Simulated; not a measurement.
A nudged elastic band was laid between two geometries of CH₅GeNS (9 atoms, charge 0, multiplicity 1).

These are results of RKS B3LYP-D4/def2-SVP, not measurements.

```
movable images  : 5
climbing image  : yes
spring          : 5.0 eV/Å²
optimiser       : quadratic models (default)
start path      : through a guess of the saddle point
force threshold : 0.05 eV/Å
iteration limit : 60
end points      : relaxed
```

First end point:

```xyz
9
Properties=species:S:1:pos:R:3
N -0.594 1.510 -0.731
Ge 0.488 0.062 -0.459
C 0.275 -0.974 1.149
S -0.326 -2.014 -0.319
H -0.717 1.765 -1.711
H -1.515 1.422 -0.303
H 1.840 0.266 -1.142
H -0.522 -0.698 1.850
H 1.159 -1.385 1.648
```

Last end point:

```xyz
9
Properties=species:S:1:pos:R:3
N -0.595 1.510 -0.732
Ge 0.488 0.061 -0.459
C 0.275 -0.974 1.149
S -0.326 -2.015 -0.319
H -1.516 1.423 -0.304
H -0.716 1.766 -1.711
H 1.840 0.267 -1.140
H -0.521 -0.698 1.851
H 1.160 -1.385 1.648
```

**Question.** Which bonds break or form, and what moves?

**Answer.** No bond is made or broken. The height of N1 over the plane of its neighbours goes from 0.34 to -0.34 Å. The two ends are copies of one structure, up to a mirror image or an exchange of like atoms.

**Question.** What energy profile does the band end with?

**Answer.** The run converged. The highest image is number 2 of 0 to 6, 1.7 kcal/mol above the ends, which have the same energy within 2 meV. A vibrational analysis at the climbing image gives one clearly imaginary mode, 150i cm⁻¹: a first-order saddle point.

```json
{"image": "0", "path coordinate (Å)": "0.00", "energy (kcal/mol)": "0.0", "height of N1 over the plane of its neighbours (Å)": "0.34"}
{"image": "1", "path coordinate (Å)": "0.74", "energy (kcal/mol)": "0.9", "height of N1 over the plane of its neighbours (Å)": "0.36"}
{"image": "2", "path coordinate (Å)": "1.49", "energy (kcal/mol)": "1.7", "height of N1 over the plane of its neighbours (Å)": "0.38"}
{"image": "3", "path coordinate (Å)": "2.11", "energy (kcal/mol)": "1.4", "height of N1 over the plane of its neighbours (Å)": "0.35"}
{"image": "4", "path coordinate (Å)": "2.72", "energy (kcal/mol)": "1.5", "height of N1 over the plane of its neighbours (Å)": "0.31"}
{"image": "5", "path coordinate (Å)": "3.34", "energy (kcal/mol)": "0.7", "height of N1 over the plane of its neighbours (Å)": "-0.28"}
{"image": "6", "path coordinate (Å)": "3.96", "energy (kcal/mol)": "0.0", "height of N1 over the plane of its neighbours (Å)": "-0.34"}
```

**Question.** What is the geometry of the highest image?

**Answer.** 
```xyz
9
Properties=species:S:1:pos:R:3:forces:R:3
N -0.578 1.471 -0.969 0.02 -0.01 0.01
Ge 0.575 0.132 -0.447 0.00 0.00 0.00
C 0.205 -1.001 1.084 0.00 0.02 0.00
S -0.174 -1.955 -0.498 0.00 0.00 0.00
H -1.391 1.093 -1.456 -0.01 0.01 0.00
H -0.916 2.028 -0.184 -0.01 0.00 -0.01
H 2.012 0.384 -0.902 0.00 0.00 0.00
H -0.681 -0.781 1.691 0.00 -0.01 0.00
H 1.037 -1.416 1.664 0.00 -0.01 0.00
```

**Question.** What are the harmonic wavenumbers there?

**Answer.** 150i, 178, 201, 382, 512, 529, 580, 671, 719, 749, 783, 894, 946, 995, 1398, 1547, 2179, 3097, 3193, 3511, 3602 cm⁻¹.

Run time: 3.5 min on 2 threads of Arm Neoverse V1 (shared host), peak memory 0.24 GiB.
